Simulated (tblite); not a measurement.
Question: Give a GFN2-xTB geometry of `[O][C@@H]1C=C(NC=O)C1` [radical]. (Doublet state.)

Answer: 
```xyz
14
C5H6NO2 angstrom
O     -2.923    0.302   -0.104
C     -1.925   -0.505   -0.216
C     -1.007   -0.453    1.052
C      0.069   -0.022    0.389
N      1.369    0.252    0.738
C      2.347    0.568   -0.165
O      2.199    0.638   -1.352
C     -0.603    0.024   -0.941
H     -2.169   -1.546   -0.505
H     -1.328   -0.550    2.070
H      1.602    0.196    1.720
H      3.312    0.754    0.341
H     -0.228   -0.676   -1.684
H     -0.715    1.018   -1.365
```

Orientation and origin are arbitrary. Atoms count from 1 in this order. C6 (carbon bonded to N, O and H) is planar (angles 125.4°, 123.5° and 111.2°, sum 360.0°, 0.00 Å off the plane of its three neighbours). C3 (carbon bonded to 2 C and H) is almost planar (angles 138.0°, 126.1° and 94.6°, sum 358.7°, 0.08 Å off the plane of its three neighbours). Of the pairs four or more bonds apart, O7···C8 is among the closest relative to their van der Waals radii: 2.90 Å, 90 % of the sum of Bondi's values. N5 (nitrogen bonded to 2 C and H) is planar (angles 123.7°, 119.3° and 117.0°, sum 360.0°, 0.01 Å off the plane of its three neighbours).

Bonds between heavy atoms (Å): O1–C2 1.289, C2–C3 1.567, C3=C4 1.335, C4–N5 1.374, N5–C6 1.368, C6=O7 1.199, C4–C8 1.491, C2–C8 1.598.

The geometry is computed with GFN2-xTB (gas phase). This method treats the open shell by occupation alone, without spin polarisation.

Point group: C1 (no symmetry element, even within 0.4 Å). Its GFN2-xTB frequencies are all real (lowest 71 cm⁻¹). Torsions: C3–C4–N5–C6 173°, C4–N5–C6–O7 0°.

One conformer stands for the species.

Wall-clock times with 14 atoms in the input: GFN2-xTB harmonic vibrations run, 0.34 s; GFN2-xTB geometry optimisation, 0.42 s. They ran on one thread of Arm Neoverse V2. This isn't a like-for-like benchmark. The hosts were shared, so the times are rough.
